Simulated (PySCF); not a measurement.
Molfile (atoms numbered from 1):
```
C5H8BFO2
     RDKit          3D

 17 16  0  0  0  0  0  0  0  0999 V2000
    1.4934   -1.3278    1.0811 C   0  0  0  0  0  0  0  0  0  0  0  0
    0.8330   -0.5479    0.2039 C   0  0  0  0  0  0  0  0  0  0  0  0
    1.4545    0.7181   -0.1902 C   0  0  0  0  0  0  0  0  0  0  0  0
    1.0579    1.6534   -1.0562 C   0  0  0  0  0  0  0  0  0  0  0  0
   -0.0857    1.5926   -1.7677 F   0  0  0  0  0  0  0  0  0  0  0  0
   -0.5221   -0.9393   -0.3267 C   0  0  0  0  0  0  0  0  0  0  0  0
   -1.6757   -0.1577    0.4425 B   0  0  0  0  0  0  0  0  0  0  0  0
   -2.0698    1.1072    0.1338 O   0  0  0  0  0  0  0  0  0  0  0  0
   -2.2824   -0.7871    1.4832 O   0  0  0  0  0  0  0  0  0  0  0  0
    2.4602   -1.0281    1.4938 H   0  0  0  0  0  0  0  0  0  0  0  0
    1.0791   -2.2834    1.4109 H   0  0  0  0  0  0  0  0  0  0  0  0
    2.4096    0.9503    0.2902 H   0  0  0  0  0  0  0  0  0  0  0  0
    1.6149    2.5669   -1.2736 H   0  0  0  0  0  0  0  0  0  0  0  0
   -0.6713   -2.0160   -0.1650 H   0  0  0  0  0  0  0  0  0  0  0  0
   -0.5819   -0.7468   -1.4089 H   0  0  0  0  0  0  0  0  0  0  0  0
   -1.5908    1.4670   -0.6211 H   0  0  0  0  0  0  0  0  0  0  0  0
   -2.9397   -0.2164    1.8973 H   0  0  0  0  0  0  0  0  0  0  0  0
  1  2  2  0
  2  3  1  0
  3  4  2  0
  4  5  1  0
  2  6  1  0
  6  7  1  0
  7  8  1  0
  7  9  1  0
  1 10  1  0
  1 11  1  0
  3 12  1  0
  4 13  1  0
  6 14  1  0
  6 15  1  0
  8 16  1  0
  9 17  1  0
M  END
```

Geometry: PBE0-D3(BJ)/def2-SVP; GIAO shifts from PySCF 2.14.0 with density-fitted response routines, gas phase, non-relativistic, averaged over equivalent atoms.

At mPW1PW91/pcSseg-1 (193 basis functions, 27 s wall time on 1 thread of an Arm Neoverse V1, shared host):
```
  atoms  δ (ppm)
     C4    152.8
     C2    147.1
     C1    127.0
     C3    122.6
     C6     24.9
     F5   -130.1
     B7     29.3
  O8/O9    124.4
    H13     6.46
    H11     5.29
    H12     5.26
    H10     5.19
H16/H17     4.51
H14/H15     1.93
```

References, each an isolated molecule treated in the same way: TMS for ¹³C (σ = 183.54 ppm) and ¹H (σ = 31.32 ppm); CFCl3 for ¹⁹F (σ = 177.88 ppm); ¹¹B (σ = 100.80 ppm) vs BF3·OEt2; ¹⁷O (σ = 333.30 ppm) vs H2O.

Q: What do these become at PBE0/pcSseg-1?

A: 
```
  atoms  δ at PBE0/pcSseg-1  change
     C4               152.8    +0.0
     C2               147.3    +0.2
     C1               126.9    -0.1
     C3               122.7    +0.1
     C6                25.1    +0.2
     F5              -130.0    +0.1
     B7                29.3    +0.0
  O8/O9               125.5    +1.1
    H13                6.47   +0.01
    H11                5.30   +0.01
    H12                5.27   +0.01
    H10                5.20   +0.01
H16/H17                4.51   +0.00
H14/H15                1.94   +0.01
```

Shifts are taken against calculated references (same method and geometry level): TMS for ¹³C (σ = 184.41 ppm), ¹H (σ = 31.27 ppm); ¹⁹F (σ = 177.25 ppm) against CFCl3; BF3·OEt2 for ¹¹B (σ = 100.73 ppm); ¹⁷O (σ = 334.56 ppm) vs H2O.

The largest change is at O8/O9 (oxygen bonded to B, H). Cost: 193 basis functions, 29 s wall time on 1 thread of an Arm Neoverse V1, shared host. The order of the carbon signals is the same at both levels.

A carbon bonded to boron is broadened by the quadrupolar boron nucleus and is often missing from a measured spectrum. Unscaled 19F shifts against computed CFCl3 carry errors that often reach 10 to 50 ppm. Experimental scales use liquid or dissolved standards, which lie at an offset from isolated H2O (liquid H2O: subtract about 36 ppm).
